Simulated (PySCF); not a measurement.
# Worked example: chemical shift, span and skew from a shielding tensor

Al(H)2(F)(AsH3) (AlAsFH₅), SMILES [AsH3].[F][AlH2] (of its parts, which are bonded in the computed structure), neutral, multiplicity 1. Atoms are numbered in the order given.

```xyz
8

Al    -0.6136    -1.5395     0.0000
H     -1.3601    -1.5983     1.3976
H     -1.3601    -1.5983    -1.3976
F      1.0082    -2.0057     0.0000
As     0.0260     1.0860     0.0000
H      0.8811     1.6098     1.1355
H      0.8811     1.6098    -1.1355
H     -0.9974     2.2046     0.0000
```

Geometry: B3LYP-D3(BJ)/def2-SVP.

GIAO shieldings from KT2/pcSseg-1 in PySCF, non-relativistic, no solvent. The symmetric part of the tensor of F4 has the principal values 307.6, 371.1, 381.3 ppm. The same nucleus in CFCl3 has σ = 127.1 ppm at this level (PySCF, at its B3LYP-D3(BJ)/def2-TZVP geometry).

Question: Work out the isotropic shielding, the ¹⁹F shift against CFCl3, the span and the skew.

Answer: 
σ(iso) = (σ11 + σ22 + σ33)/3 = 353.3 ppm. δ = σ(ref) − σ(iso) = 127.1 − (353.3) = -226.2 ppm.
Span Ω = σ33 − σ11 = 73.7 ppm. Skew κ = 3(σ(iso) − σ22)/Ω = -0.72. Tumbling in solution averages the tensor to δ; in a static solid the shielding alone would spread this spin-1/2 line over Ω.
